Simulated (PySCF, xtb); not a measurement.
CBrF3, SMILES FC(F)(F)Br.

Harmonic wavenumbers (cm⁻¹) from GFN2-xTB in xtb at its own minimum, in rising order: 269, 269, 292, 479, 479, 655, 990, 1120, 1120.

**Question.** What does B3LYP-D3(BJ)/def2-SVP (PySCF 2.14.0) give at its own minimum? (An estimate is asked for; the answer gives what the named calculation found.)

**Answer.** 303, 303, 340, 552, 553, 765, 1094, 1253, 1253. Paired by order, the mean absolute difference is 82 cm⁻¹ and the zero-point energies are 8.1 and 9.2 kcal/mol.
